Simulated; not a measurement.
Hs16+, configuration [Rn] 5f6. All-electron calculation, Dirac Kohn-Sham, LDA (Slater exchange, Perdew-Wang correlation), spin-unpolarised, spherical densities, finite nucleus; open shells fill j = l - 1/2 first; Fermi nuclear charge, rms radius 5.97 fm (estimated from 0.836 A^(1/3) + 0.57 fm). Program: a radial shooting solver on a logarithmic mesh with Libxc functionals.

Unscreened Slater integrals over Kohn-Sham orbitals (cm^-1). Large and small components are both included. Empty in this configuration: 5f7/2.

\begin{tabular}{lr}
integral & value \\ \hline
F0(6p3/2,6p3/2) & 179080 \\
F2(6p3/2,6p3/2) & 98583 \\
F0(6p3/2,6p1/2) & 189630 \\
G2(6p3/2,6p1/2) & 91644 \\
F0(6p3/2,5f5/2) & 208140 \\
F2(6p3/2,5f5/2) & 85225 \\
G2(6p3/2,5f5/2) & 33488 \\
G4(6p3/2,5f5/2) & 28940 \\
F0(6p3/2,6s1/2) & 192740 \\
G1(6p3/2,6s1/2) & 109900 \\
F0(6p3/2,5f7/2) & 207380 \\
F2(6p3/2,5f7/2) & 86124 \\
G2(6p3/2,5f7/2) & 35058 \\
G4(6p3/2,5f7/2) & 30043 \\
F0(6p1/2,6p1/2) & 203910 \\
F0(6p1/2,5f5/2) & 229640 \\
G2(6p1/2,5f5/2) & 56994 \\
F0(6p1/2,6s1/2) & 208210 \\
G1(6p1/2,6s1/2) & 145250 \\
F0(6p1/2,5f7/2) & 228610 \\
G4(6p1/2,5f7/2) & 46952 \\
F0(5f5/2,5f5/2) & 283610 \\
F2(5f5/2,5f5/2) & 146620 \\
F4(5f5/2,5f5/2) & 98984 \\
F0(5f5/2,6s1/2) & 236750 \\
G3(5f5/2,6s1/2) & 56963 \\
F0(5f5/2,5f7/2) & 281280 \\
F2(5f5/2,5f7/2) & 145480 \\
F4(5f5/2,5f7/2) & 98212 \\
G2(5f5/2,5f7/2) & 145040 \\
G4(5f5/2,5f7/2) & 97959 \\
G6(5f5/2,5f7/2) & 73354 \\
F0(6s1/2,6s1/2) & 212920 \\
F0(6s1/2,5f7/2) & 235610 \\
G3(6s1/2,5f7/2) & 58933 \\
F0(5f7/2,5f7/2) & 279030 \\
F2(5f7/2,5f7/2) & 144470 \\
F4(5f7/2,5f7/2) & 97557 \\
F6(5f7/2,5f7/2) & 73054 \\
\end{tabular}

Timing: the run behind this took 0.19 s on one thread (processor not recorded).
